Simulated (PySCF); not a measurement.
PySCF input for GeO₃, SMILES [O]=[Ge]1[O][O]1, PBE/def2-TZVPD. The structure is a stationary point at PBE-D3(BJ)/def2-SVP.

```python
import numpy as np
from pyscf import gto, scf, dft, lo
from pyscf.data import radii
from pyscf.prop.polarizability import rks as pol

mol = gto.M(
    atom='''
    Ge    0.00000000   -0.00000000    0.21811753
    O     0.00000000    0.00000000    1.85729486
    O     0.00000000    0.82768403   -1.36488249
    O     0.00000000   -0.82768402   -1.36488249
    ''',
    basis='def2-TZVPD',
    charge=0,
    spin=0,
    symmetry=True,
    max_memory=1600,
    verbose=4,
)
mf = dft.RKS(mol, xc='pbe').density_fit(auxbasis='def2-universal-jkfit')
mf.grids.level = 3
mf.conv_tol = 1e-10
mf.max_cycle = 100
mf.kernel()
mf.analyze()

# [left out here: the lines that compute and print the populations, bond orders and multipoles]
```

Program output:

```
[...]
MO #78 (A2 #9), energy= 0.769334581266769 occ= 0
MO #79 (B2 #21), energy= 0.777117832173936 occ= 0
MO #80 (A1 #35), energy= 0.814456982522323 occ= 0
MO #81 (B1 #16), energy= 0.85195026115316 occ= 0
MO #82 (B2 #22), energy= 0.902318931909171 occ= 0
MO #83 (A1 #36), energy= 0.924868464395669 occ= 0
MO #84 (A1 #37), energy= 0.945754464993465 occ= 0
MO #85 (A2 #10), energy= 0.946350194830349 occ= 0
MO #86 (B1 #17), energy= 0.965001700422462 occ= 0
MO #87 (A1 #38), energy= 0.970201858241672 occ= 0
MO #88 (B2 #23), energy= 0.970299482228889 occ= 0
MO #89 (B2 #24), energy= 1.01929995182419 occ= 0
MO #90 (A1 #39), energy= 1.02696590521202 occ= 0
MO #91 (B1 #18), energy= 1.04455438814732 occ= 0
MO #92 (B2 #25), energy= 1.10063200190078 occ= 0
MO #93 (A2 #11), energy= 1.13505042420626 occ= 0
MO #94 (B1 #19), energy= 1.13772707099194 occ= 0
MO #95 (B2 #26), energy= 1.17002248930763 occ= 0
MO #96 (A1 #40), energy= 1.17520400387492 occ= 0
MO #97 (A1 #41), energy= 1.22273619325653 occ= 0
MO #98 (B2 #27), energy= 1.36628283832308 occ= 0
MO #99 (A1 #42), energy= 1.43109407331244 occ= 0
MO #100 (B1 #20), energy= 1.46281429133622 occ= 0
MO #101 (A1 #43), energy= 1.53155176278938 occ= 0
MO #102 (A2 #12), energy= 1.68157375854259 occ= 0
MO #103 (A1 #44), energy= 1.71718509351896 occ= 0
MO #104 (B2 #28), energy= 1.78749485987633 occ= 0
MO #105 (B1 #21), energy= 1.80922646415977 occ= 0
MO #106 (A2 #13), energy= 1.81202659485283 occ= 0
MO #107 (A2 #14), energy= 1.89652418374843 occ= 0
MO #108 (A1 #45), energy= 1.9853875909598 occ= 0
MO #109 (B1 #22), energy= 2.00992116340169 occ= 0
MO #110 (A1 #46), energy= 2.02405372223104 occ= 0
MO #111 (B2 #29), energy= 2.05620909257573 occ= 0
MO #112 (B2 #30), energy= 2.11415911613355 occ= 0
MO #113 (A1 #47), energy= 2.14138411326251 occ= 0
MO #114 (B2 #31), energy= 2.25163082729377 occ= 0
MO #115 (A1 #48), energy= 2.55713310843866 occ= 0
MO #116 (A2 #15), energy= 2.58534771129509 occ= 0
MO #117 (A1 #49), energy= 2.58655953091184 occ= 0
MO #118 (B1 #23), energy= 2.59223636689108 occ= 0
MO #119 (A1 #50), energy= 2.648272538822 occ= 0
MO #120 (B2 #32), energy= 2.67649941423862 occ= 0
MO #121 (B1 #24), energy= 2.71158867504182 occ= 0
MO #122 (A2 #16), energy= 2.71905009967268 occ= 0
MO #123 (A1 #51), energy= 2.84368900509676 occ= 0
MO #124 (B1 #25), energy= 2.8467686282228 occ= 0
MO #125 (B2 #33), energy= 2.86718636219535 occ= 0
MO #126 (B2 #34), energy= 3.05410575409837 occ= 0
MO #127 (A1 #52), energy= 3.12083009898707 occ= 0
MO #128 (A1 #53), energy= 3.15731252234597 occ= 0
MO #129 (B2 #35), energy= 3.22958327902559 occ= 0
MO #130 (A1 #54), energy= 3.65077487558736 occ= 0
MO #131 (B1 #26), energy= 3.66220844485482 occ= 0
MO #132 (B2 #36), energy= 3.67395240719268 occ= 0
MO #133 (B2 #37), energy= 4.29440196432844 occ= 0
MO #134 (A1 #55), energy= 4.68697886128214 occ= 0
MO #135 (B1 #27), energy= 4.69376151982955 occ= 0
MO #136 (A1 #56), energy= 4.75004173800362 occ= 0
MO #137 (B1 #28), energy= 4.92041610867549 occ= 0
MO #138 (A1 #57), energy= 4.94366372685663 occ= 0
MO #139 (B2 #38), energy= 5.00172468265009 occ= 0
MO #140 (A2 #17), energy= 5.00239364587077 occ= 0
MO #141 (B1 #29), energy= 5.00318804219352 occ= 0
MO #142 (A2 #18), energy= 5.02672033133557 occ= 0
MO #143 (B2 #39), energy= 5.03726085327851 occ= 0
MO #144 (A1 #58), energy= 5.04216923119082 occ= 0
MO #145 (A1 #59), energy= 5.09336580169732 occ= 0
MO #146 (B1 #30), energy= 5.11663573966014 occ= 0
MO #147 (A2 #19), energy= 5.12916882481818 occ= 0
MO #148 (B2 #40), energy= 5.13187909873695 occ= 0
MO #149 (B2 #41), energy= 5.25386714814514 occ= 0
MO #150 (B1 #31), energy= 5.30008311857611 occ= 0
MO #151 (A1 #60), energy= 5.30591479611637 occ= 0
MO #152 (A2 #20), energy= 5.3148365537605 occ= 0
MO #153 (B2 #42), energy= 5.47969871508141 occ= 0
MO #154 (B2 #43), energy= 5.65056492151619 occ= 0
MO #155 (A1 #61), energy= 5.83292569479743 occ= 0
MO #156 (A1 #62), energy= 5.95589948331457 occ= 0
MO #157 (B1 #32), energy= 6.12296179150162 occ= 0
MO #158 (A2 #21), energy= 6.24253258442656 occ= 0
MO #159 (A1 #63), energy= 6.25006736443791 occ= 0
MO #160 (A1 #64), energy= 6.28392899860427 occ= 0
MO #161 (B1 #33), energy= 6.30801311138489 occ= 0
MO #162 (A2 #22), energy= 6.32453135156824 occ= 0
MO #163 (B2 #44), energy= 6.39937266501286 occ= 0
MO #164 (A2 #23), energy= 6.49977869941468 occ= 0
MO #165 (B1 #34), energy= 6.51226248835964 occ= 0
MO #166 (B2 #45), energy= 6.52522142618538 occ= 0
MO #167 (A1 #65), energy= 6.53771461282721 occ= 0
MO #168 (B2 #46), energy= 6.80853722111726 occ= 0
MO #169 (A1 #66), energy= 6.88568626421269 occ= 0
MO #170 (A1 #67), energy= 7.10752284118834 occ= 0
MO #171 (B2 #47), energy= 7.34839157325278 occ= 0
MO #172 (A1 #68), energy= 43.082368577376 occ= 0
MO #173 (A1 #69), energy= 43.4530111116581 occ= 0
MO #174 (B2 #48), energy= 43.4739137143591 occ= 0
 ** Mulliken pop on meta-lowdin orthogonal AOs  **
 ** Mulliken pop  **
pop of  0 Ge 1s           1.99998
pop of  0 Ge 2s           1.99964
pop of  0 Ge 3s           1.99880
pop of  0 Ge 4s           0.98199
pop of  0 Ge 5s           0.01081
pop of  0 Ge 6s           0.00108
pop of  0 Ge 7s           0.00121
pop of  0 Ge 2px          1.99995
pop of  0 Ge 2py          1.99995
pop of  0 Ge 2pz          1.99995
pop of  0 Ge 3px          1.99978
pop of  0 Ge 3py          1.99977
pop of  0 Ge 3pz          1.99974
pop of  0 Ge 4px          0.50940
pop of  0 Ge 4py          0.54298
pop of  0 Ge 4pz          0.50863
pop of  0 Ge 5px          0.00660
pop of  0 Ge 5py          0.01157
pop of  0 Ge 5pz          0.01907
pop of  0 Ge 6px          0.00022
pop of  0 Ge 6py          0.00015
pop of  0 Ge 6pz          0.00015
pop of  0 Ge 3dxy         1.99952
pop of  0 Ge 3dyz         1.99924
pop of  0 Ge 3dz^2        1.99536
pop of  0 Ge 3dxz         1.99939
pop of  0 Ge 3dx2-y2      1.99940
pop of  0 Ge 4dxy         0.00463
pop of  0 Ge 4dyz         0.01115
pop of  0 Ge 4dz^2        0.00203
pop of  0 Ge 4dxz         0.01047
pop of  0 Ge 4dx2-y2      0.00123
pop of  0 Ge 5dxy         0.00352
pop of  0 Ge 5dyz         0.00192
pop of  0 Ge 5dz^2        0.00038
pop of  0 Ge 5dxz         0.00385
pop of  0 Ge 5dx2-y2      0.00037
pop of  0 Ge 6dxy         0.00010
pop of  0 Ge 6dyz         0.00101
pop of  0 Ge 6dz^2        0.00078
pop of  0 Ge 6dxz         0.00061
pop of  0 Ge 6dx2-y2      0.00018
pop of  0 Ge 7dxy         0.00008
pop of  0 Ge 7dyz         0.00002
pop of  0 Ge 7dz^2        0.00031
pop of  0 Ge 7dxz         0.00016
pop of  0 Ge 7dx2-y2      0.00014
pop of  0 Ge 4f-3         0.00004
pop of  0 Ge 4f-2         0.00194
pop of  0 Ge 4f-1         0.00262
pop of  0 Ge 4f+0         0.00197
pop of  0 Ge 4f+1         0.00292
pop of  0 Ge 4f+2         0.00063
pop of  0 Ge 4f+3         0.00005
pop of  1 O 1s            1.99993
pop of  1 O 2s            1.81096
pop of  1 O 3s            0.00447
pop of  1 O 4s            0.00084
pop of  1 O 5s            0.00036
pop of  1 O 6s            0.00018
pop of  1 O 2px           1.66210
pop of  1 O 2py           1.75244
pop of  1 O 2pz           1.35538
pop of  1 O 3px           0.00260
pop of  1 O 3py           0.00405
pop of  1 O 3pz           0.00058
pop of  1 O 4px           0.00049
pop of  1 O 4py           0.00051
pop of  1 O 4pz           0.00046
pop of  1 O 5px           0.00084
pop of  1 O 5py           0.00080
pop of  1 O 5pz           0.00074
pop of  1 O 3dxy          0.00002
pop of  1 O 3dyz          0.00335
pop of  1 O 3dz^2         0.00650
pop of  1 O 3dxz          0.00352
pop of  1 O 3dx2-y2       0.00001
pop of  1 O 4dxy          0.00004
pop of  1 O 4dyz          0.00049
pop of  1 O 4dz^2         0.00164
pop of  1 O 4dxz          0.00059
pop of  1 O 4dx2-y2       0.00001
pop of  1 O 5dxy          0.00008
pop of  1 O 5dyz          0.00013
pop of  1 O 5dz^2         0.00012
pop of  1 O 5dxz          0.00008
pop of  1 O 5dx2-y2       0.00002
pop of  1 O 4f-3          0.00000
pop of  1 O 4f-2          0.00000
pop of  1 O 4f-1          0.00015
pop of  1 O 4f+0          0.00034
pop of  1 O 4f+1          0.00014
pop of  1 O 4f+2          0.00000
pop of  1 O 4f+3          0.00000
pop of  2 O 1s            1.99993
pop of  2 O 2s            1.85379
pop of  2 O 3s            0.00376
pop of  2 O 4s            0.00074
pop of  2 O 5s            0.00035
pop of  2 O 6s            0.00015
pop of  2 O 2px           1.88238
pop of  2 O 2py           1.02676
pop of  2 O 2pz           1.57879
pop of  2 O 3px           0.00337
pop of  2 O 3py           0.00155
pop of  2 O 3pz           0.00109
pop of  2 O 4px           0.00052
pop of  2 O 4py           0.00026
pop of  2 O 4pz           0.00072
pop of  2 O 5px           0.00090
pop of  2 O 5py           0.00043
pop of  2 O 5pz           0.00055
pop of  2 O 3dxy          0.00168
pop of  2 O 3dyz          0.00346
pop of  2 O 3dz^2         0.00337
pop of  2 O 3dxz          0.00222
pop of  2 O 3dx2-y2       0.00177
pop of  2 O 4dxy          0.00062
pop of  2 O 4dyz          0.00110
pop of  2 O 4dz^2         0.00078
pop of  2 O 4dxz          0.00067
pop of  2 O 4dx2-y2       0.00033
pop of  2 O 5dxy          0.00059
pop of  2 O 5dyz          0.00024
pop of  2 O 5dz^2         0.00025
pop of  2 O 5dxz          0.00007
pop of  2 O 5dx2-y2       0.00016
pop of  2 O 4f-3          0.00007
pop of  2 O 4f-2          0.00003
pop of  2 O 4f-1          0.00008
pop of  2 O 4f+0          0.00007
pop of  2 O 4f+1          0.00004
pop of  2 O 4f+2          0.00008
pop of  2 O 4f+3          0.00006
pop of  3 O 1s            1.99993
pop of  3 O 2s            1.85379
pop of  3 O 3s            0.00376
pop of  3 O 4s            0.00074
pop of  3 O 5s            0.00035
pop of  3 O 6s            0.00015
pop of  3 O 2px           1.88238
pop of  3 O 2py           1.02676
pop of  3 O 2pz           1.57879
pop of  3 O 3px           0.00337
pop of  3 O 3py           0.00155
pop of  3 O 3pz           0.00109
pop of  3 O 4px           0.00052
pop of  3 O 4py           0.00026
pop of  3 O 4pz           0.00072
pop of  3 O 5px           0.00090
pop of  3 O 5py           0.00043
pop of  3 O 5pz           0.00055
pop of  3 O 3dxy          0.00168
pop of  3 O 3dyz          0.00346
pop of  3 O 3dz^2         0.00337
pop of  3 O 3dxz          0.00222
pop of  3 O 3dx2-y2       0.00177
pop of  3 O 4dxy          0.00062
pop of  3 O 4dyz          0.00110
pop of  3 O 4dz^2         0.00078
pop of  3 O 4dxz          0.00067
pop of  3 O 4dx2-y2       0.00033
pop of  3 O 5dxy          0.00059
pop of  3 O 5dyz          0.00024
pop of  3 O 5dz^2         0.00025
pop of  3 O 5dxz          0.00007
pop of  3 O 5dx2-y2       0.00016
pop of  3 O 4f-3          0.00007
pop of  3 O 4f-2          0.00003
pop of  3 O 4f-1          0.00008
pop of  3 O 4f+0          0.00007
pop of  3 O 4f+1          0.00004
pop of  3 O 4f+2          0.00008
pop of  3 O 4f+3          0.00006
 [note: PySCF takes these on meta-Lowdin orbitals]
 ** Mulliken atomic charges  **
charge of    0Ge =      1.36257
charge of    1O =     -0.61496
charge of    2O =     -0.37380
charge of    3O =     -0.37380
Dipole moment(X, Y, Z, Debye):  0.00000, -0.00000, -0.06414
Mulliken charges [ 0.9774 -0.4537 -0.2619 -0.2619] spin [0. 0. 0. 0.]
lowdin charges [ 0.9006 -0.4016 -0.2495 -0.2495] spin [0. 0. 0. 0.]
meta_lowdin charges [ 1.3626 -0.615  -0.3738 -0.3738] spin [0. 0. 0. 0.]
IAO charges [ 1.4186 -0.631  -0.3938 -0.3938] spin [0. 0. 0. 0.]
bond order Ge1-O2: Mayer 1.796, Wiberg (Lowdin) 2.420
bond order Ge1-O3: Mayer 0.943, Wiberg (Lowdin) 1.439
bond order O2-O3: Mayer 0.091, Wiberg (Lowdin) 0.280
bond order Ge1-O4: Mayer 0.943, Wiberg (Lowdin) 1.439
bond order O2-O4: Mayer 0.091, Wiberg (Lowdin) 0.280
bond order O3-O4: Mayer 0.857, Wiberg (Lowdin) 2.018
dipole / D [ 0.     -0.     -0.0641] traceless quadrupole (Buckingham) / D A [[  6.3086   0.       0.    ]
 [  0.       4.4758   0.    ]
 [  0.       0.     -10.7844]]
ESP charges [ 0.9114 -0.4561 -0.2276 -0.2276]
Isotropic polarizability 39.803437549
Polarizability anisotropy 21.6167772844
```

The run converged.
